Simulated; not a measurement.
**Ligand exchange: C3H9AlO + BH2(SH) → C3H9AlS + BH2(OH)**

Species: C3H9AlO `C[CH](C)[AlH][OH]`, singlet; BH2(SH), singlet; C3H9AlS `C[CH](C)[AlH][SH]`, singlet; BH2(OH), singlet. The partners trade OH for SH: Al–OH and B–SH bonds give way to Al–SH and B–OH.

Shapes, held fixed at every level: PBE0-D4/def2-TZVP. Flexible molecules stand in one conformer, not always the lowest. Programs: an electronic-structure code. The zero-point and thermal change to 298 K, harmonic and unscaled (PBE0-D4/def2-TZVP), is +3.5 kJ/mol.

Question: Estimate ΔH(298 K) of this reaction.

Answer: The highest level, CCSD(T)/CBS estimate, gives ΔH(298 K) = -22.3 kJ/mol; the levels span -37.7 to -20.6. The column of differences is taken from that level and isn't an error. No measured value is set beside it here. The CBS estimate extrapolates MP2 from def2-TZVPP and def2-QZVPP and adds CCSD(T) − MP2 in the triple-zeta set, cores frozen.

| level | kind | ΔH(298 K) (kJ/mol) | less CCSD(T)/CBS estimate |
| --- | --- | --- | --- |
| HF/def2-SVP | Hartree–Fock | -37.7 | -15.4 |
| SPW92/def2-TZVPP | LDA | -24.3 | -2.0 |
| r2SCAN-D4/def2-TZVPP | meta-GGA | -20.6 | +1.7 |
| BHLYP-D4/def2-TZVPP | global hybrid | -25.0 | -2.7 |
| r2SCAN0-D4/def2-TZVPP | global hybrid | -23.2 | -0.9 |
| wB97M-V/def2-TZVPP | range-separated hybrid | -23.8 | -1.5 |
| MP2/def2-SVP | perturbation theory | -32.3 | -10.0 |
| CCSD(T)/CBS estimate | coupled cluster or CI | -22.3 | 0.0 |

Timing: 28 of the runs behind this (inputs of 5 to 14 atoms) took 0.3 s to 4.6 min of wall time each (median 2.9 s), on 2 to 4 threads of various AMD EPYC and Arm Neoverse processors (where recorded). For example: BHLYP-D4/def2-TZVPP single point (4 runs), 0.66 to 4.9 s each; PBE0-D4/def2-TZVP vibrational analysis (4 runs), 8 s to 4.6 min each. This isn't a like-for-like benchmark. Some hosts were shared, so the times are rough. The program was a development build.
